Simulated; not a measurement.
Reactions of C$_{3}$H$_{8}$Zn (`C[CH2][Zn][CH3]`).

Computed with an electronic-structure code on PBE0-D4/def2-TZVP structures; ΔE is electronic, products minus reactants. CCSD(T)/CBS is the MP2 limit (def2-TZVPP, def2-QZVPP) plus CCSD(T) − MP2 in def2-TZVPP, frozen cores. This one scheme is used for every species, atoms too. DFT in def2-TZVPP. No spin–orbit coupling; open shells (•) take unrestricted orbitals. Spin–orbit coupling would lower the free atoms: a little for C. def2 core potentials past Kr. Bonds to I, Sb, Zn are less sure, by a few kJ/mol each and by 10 to 20 or more in all where they break to atoms, as the def2 sets lack core-valence functions. Scalar relativity is left out up to krypton. One conformer a species, not always the lowest.

```
                                                               reaction  CCSD(T)/CBS(def2) (eV)
                   `C[CH2][Zn][CH3]` + `C=N` → `[CH3][Zn][CH]=N` + `CC`                   -0.07
                  `C[CH2][Zn][CH3]` + `CNC` → `[CH3][Zn][N](C)C` + `CC`                   -0.45
                       `C[CH2][Zn][CH3]` + `CI` → `CCCI` + `[CH3][ZnH]`                    0.03
  `C[CH2][Zn][CH3]` + `C[Si](C)(C)O` → `[CH3][Zn][O][Si](C)(C)C` + `CC`                       ?
                  `C[CH2][Zn][CH3]` → `[CH2]` (triplet) + `C[CH2][ZnH]`                       ?
                       `C[CH2][Zn][CH3]` + H₂S → `C[CH2][Zn][SH]` + CH₄                   -1.30
                       `C[CH2][Zn][CH3]` + HCl → `C[CH2][Zn][Cl]` + CH₄                   -1.79
`C[CH2][Zn][CH3]` + `[CH3][SbH][OH]` → `CC[O][SbH][CH3]` + `[CH3][ZnH]`                    0.54
                               `C[CH2][Zn][CH3]` → `[CH3][ZnH]` + `C=C`                    1.22
                            `C[CH2][Zn][CH3]` → 3 C• + 8 H• + Zn (atom)                       ?
```

Q: Fill in the missing values. (Estimate.)

A: the program gave: `C[CH2][Zn][CH3]` + `C[Si](C)(C)O` → `[CH3][Zn][O][Si](C)(C)C` + `CC`: -1.13 eV; `C[CH2][Zn][CH3]` → `[CH2]` (triplet) + `C[CH2][ZnH]`: +4.84 eV; `C[CH2][Zn][CH3]` → 3 C• + 8 H• + Zn (atom): +43.27 eV.

Largest T1 diagnostic: 0.017, for Zn (atom).

Wall-clock times of runs on species here (2 to 19 atoms): PBE0-D4/def2-TZVPP single point (21 runs), 0.2 to 11 s each on 2 to 4 threads, plus one NVIDIA H100 GPU for 2 of the runs; PBE0-D4/def2-TZVP vibrational analysis (17 runs), 1.5 s to 7.7 min each on 2 to 4 threads, plus one NVIDIA H100 GPU for 3 of the runs. They ran on various AMD EPYC and Arm Neoverse processors (where recorded). Some hosts and some GPUs were shared, so the times are rough. The program was a development build.
